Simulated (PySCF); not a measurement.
Al₂Br₂Cl₄, neutral, multiplicity 1.

```xyz
8

Al     1.6613     0.0000    -0.0008
Al    -1.6613     0.0000    -0.0008
Br     0.0000     1.7729     0.0043
Cl     2.6815     0.0000     1.8197
Cl     2.6698     0.0000    -1.8279
Br     0.0000    -1.7729     0.0043
Cl    -2.6815     0.0000     1.8197
Cl    -2.6698     0.0000    -1.8279
```
Charge 0, spin multiplicity 1.

The structure is a stationary point at PBE0-D3(BJ)/def2-SVP. The isomer is the one that the SMILES or the coordinates give; other isomers of the formula were not compared.

The numbers are results of PBE/pcSseg-1 (PySCF), not measurements. Non-relativistic, no solvent.

Computed absolute GIAO shielding of each atom: isotropic value and principal components (ppm):
```csv
atom,σ(iso),σ11,σ22,σ33,span
Al1,440.7,371.7,401.3,549.0,177.3
Al2,440.7,371.7,401.3,549.0,177.3
Br3,2256.9,2030.2,2364.4,2376.1,345.9
Cl4,853.5,782.7,788.0,990.0,207.3
Cl5,853.4,782.4,787.9,989.7,207.3
Br6,2256.9,2030.2,2364.4,2376.1,345.9
Cl7,853.5,782.7,788.0,990.0,207.3
Cl8,853.4,782.4,787.9,989.7,207.3
```
